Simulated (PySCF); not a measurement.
PySCF 2.14 output of an unrestricted LDA calculation on a single atom or ion in cc-pVTZ-X2C (11s10p8d6f3g1h, 161 functions), with scalar relativity by spin-free X2C-1e:

```
SCF conv_tol = 1e-09
number electrons alpha = 50  beta = 48
    P. A. M. Dirac.,  Math. Proc. Cambridge Philos. Soc. 26, 376 (1930)
    F. Bloch.,  Z. Phys. 57, 545 (1929)
    S. H. Vosko, L. Wilk, and M. Nusair.,  Can. J. Phys. 58, 1200 (1980)
cycle= 1 E= -35624.6868505467  delta_E= -0.0376  |g|= 0.283  |ddm|= 0.176
cycle= 2 E= -35624.6768830897  delta_E= 0.00997  |g|= 0.439  |ddm|= 0.142
cycle= 3 E= -35624.6932814519  delta_E= -0.0164  |g|= 0.0222  |ddm|= 0.0872
cycle= 4 E= -35624.6933194704  delta_E= -3.8e-05  |g|= 0.00249  |ddm|= 0.00378
cycle= 5 E= -35624.6933201711  delta_E= -7.01e-07  |g|= 0.000105  |ddm|= 0.000621
cycle= 6 E= -35624.6933201724  delta_E= -1.31e-09  |g|= 2.34e-05  |ddm|= 3.22e-05
cycle= 7 E= -35624.6933201725  delta_E= -8.73e-11  |g|= 1.48e-06  |ddm|= 6.93e-06
converged SCF energy = -35624.6933201725  <S^2> = 2.0004781  2S+1 = 3.0003187
```

The run itself started from symmetry-adapted Hartree-Fock orbitals and held the occupation by maximum overlap, on a logarithmic radial grid, so the iterations belong to that start.

Question: Which element, charge and spin multiplicity is this?

Answer: Md³⁺ (mendelevium, charge +3), multiplicity 3; the state was [Rn] 5f12, one real determinant.

⟨L²⟩ = 24.00 against 30 for a pure H term, so this real determinant mixes terms. Spin-orbit coupling, absent here, splits the open shell strongly.

Timing: the PySCF run behind this took 3.6 s (wall time) on 2 threads of Arm Neoverse V2. The host was shared, so the time is rough. Work shared with other runs, such as the integrals, isn't counted.
